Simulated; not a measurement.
Results of a calculation; reference values are marked as such.
Excited configurations of Th I: one electron is placed in a higher orbital outside [Rn] 6d1 7s2. The ground configuration is [Rn] 6d2 7s2. Level of theory: scalar-relativistic Kohn-Sham, r2SCAN, spin-polarised, spherical densities, finite nucleus; open shells are filled with parallel spins first (spin-orbit coupling, left out, can overturn this in heavy ions); meta-GGA in the generalised Kohn-Sham scheme; Fermi nuclear charge, rms radius 5.7848 fm (a radial shooting solver on a logarithmic mesh with Libxc functionals). Excitation = E - E(ground); binding = E(ion) - E, where the ion is the core of charge +1; n* = 1/sqrt(2 binding) in atomic units, and the quantum defect is n - n*.

outer orbital,excitation (eV),binding (eV),n*,quantum defect,eigenvalue (eV),<r> (bohr)
5f,0.644,5.951,1.512,3.488,-1.312,1.793
7p,2.528,4.067,1.829,5.171,-2.338,5.299
7d,5.117,1.478,3.034,3.966,-0.704,11.24
7f,5.972,0.623,4.672,2.328,-0.350,28.94

The Delta-SCF ionisation energy is 6.595 eV (NIST Atomic Spectra Database: 6.307 eV, measured). Self-interaction in the functional shifts the binding energies and quantum defects, so they are the method's values and not measured ones. Open shells are spherical and high-spin; term and fine-structure splittings are not resolved. Spin-orbit splitting is averaged out at the scalar-relativistic level.

Timing: 6 timed runs behind this needed 0.29 to 0.37 s of wall time each (median 0.29 s), on one thread (processor not recorded).
